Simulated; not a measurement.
Reaction (formal hydrolysis of the Si–N bond): `NC[SiH](N)O` + H₂O → `NC[SiH](O)O` + NH₃

Isolated molecules relaxed with PBE0-D4/def2-TZVP; ΔE leaves out vibrations. CCSD(T)/CBS is the MP2 limit (def2-TZVPP, def2-QZVPP) plus CCSD(T) − MP2 in def2-TZVPP, frozen cores. This one scheme is used for every species. Functionals use def2-TZVPP. B3LYP here is the variant with VWN-RPA as its local correlation; programs differ in this. Each species was taken in one conformer, which may not be the lowest.

(1) Is it downhill or uphill in electronic energy at CCSD(T)/CBS, and by how much? (Estimate.)

(2) What do these levels give: B3LYP-D4, ωB97M-V, HF/def2-TZVPP, CCSD(T)/def2-TZVPP, SCS-MP2/def2-QZVPP, HF/CBS(def2)? (Estimate.)

Largest T1 diagnostic among the species: 0.011.

## Answers

(1) Computed: Downhill: ΔE = -42.7 kJ/mol.

(2) The calculation gave: B3LYP-D4 -44.9, ωB97M-V -45.0, HF/def2-TZVPP -48.9, CCSD(T)/def2-TZVPP -45.7, SCS-MP2/def2-QZVPP -44.1, HF/CBS(def2) -48.6 kJ/mol.

In def2-TZVPP, CCSD(T) changes the Hartree–Fock value by +3.2 kJ/mol (the triples alone add −0.1 kJ/mol) and MP2 changes it by +4.5 kJ/mol. The D4 term adds +3.6 kJ/mol with B3LYP and +2.0 kJ/mol with PBE0; it sums over pairs of atoms, weighted by their polarisabilities, and B3LYP, whose exchange is more repulsive, gets the larger term.

Wall times of runs on species here (3 to 13 atoms): B97M-V/def2-TZVPP single point (2 runs), 0.55 to 1.2 s each on 2 threads; CCSD(T)/def2-TZVPP single point (4 runs), 0.3 s to 3.7 min each on 2 to 4 threads. They ran on various AMD EPYC and Arm Neoverse processors (where recorded). Some hosts were shared, so the times are rough. The program was a development build.
